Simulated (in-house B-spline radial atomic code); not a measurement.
The outermost shell (largest non-relativistic mean radius) with and without relativity; Dirac values are averaged over j. Computed with an all-electron radial atomic-structure program (B-spline basis): non-relativistic Hartree-Fock and Dirac-Hartree-Fock, averages of the configuration (point nuclei without relativity, finite nuclei with it).

| ion | configuration | outermost shell | radius non-relativistic (bohr) | radius Dirac (bohr) | radius change (%) | level non-relativistic (eV) | level Dirac (eV) | spin-orbit splitting (eV) |
| --- | --- | --- | --- | --- | --- | --- | --- | --- |
| Al | [Ne] 3s2 3p1 | 3p | 3.4339 | 3.436 | 0.061554 | -5.713 | -5.7031 | 0.014586 |
| Cl | [Ne] 3s2 3p5 | ? | ? | ? | ? | ? | ? | ? |
| Zn | [Ar] 3d10 4s2 | 4s | 2.8977 | 2.8484 | -1.7031 | -7.960 | -8.1263 | - |
| Ru | [Kr] 4d7 5s1 | 5s | 3.8772 | 3.6971 | -4.6439 | -5.698 | -6.0737 | - |
| Fr | [Rn] 7s1 | 7s | 6.6297 | 5.9221 | -10.674 | -3.209 | -3.6112 | - |
| Ra | [Rn] 7s2 | 7s | 5.5739 | 5.0328 | -9.707 | -4.048 | -4.5233 | - |
| Pa | [Rn] 5f2 6d1 7s2 | ? | ? | ? | ? | ? | ? | ? |
| Hs | [Rn] 5f14 6d6 7s2 | 7s | 3.9331 | 2.8806 | -26.759 | -5.985 | -9.8456 | - |
| Mt | [Rn] 5f14 6d7 7s2 | ? | ? | ? | ? | ? | ? | ? |
| Og | [Rn] 5f14 6d10 7s2 7p6 | 7p | 2.8203 | 2.6692 | -5.36 | -10.731 | -12.252 | 11.804 |

Task: Fill in the row of Cl.

Result: outermost shell: 3p; radius non-relativistic (bohr): 1.842; radius Dirac (bohr): 1.8415; radius change (%): -0.030546; level non-relativistic (eV): -13.780; level Dirac (eV): -13.763; spin-orbit splitting (eV): 0.14123.

Task: Fill in the row of Pa.

Result: outermost shell: 7s; radius non-relativistic (bohr): 5.1054; radius Dirac (bohr): 4.4156; radius change (%): -13.512; level non-relativistic (eV): -4.489; level Dirac (eV): -5.41.

Task: Fill in the row of Mt.

Result: outermost shell: 7s; radius non-relativistic (bohr): 3.8493; radius Dirac (bohr): 2.7739; radius change (%): -27.937; level non-relativistic (eV): -6.124; level Dirac (eV): -10.431.

Time and hardware: 20 timed runs behind this took 0.04 to 3.4 s of wall time each (median 0.57 s), on one thread (processor not recorded).
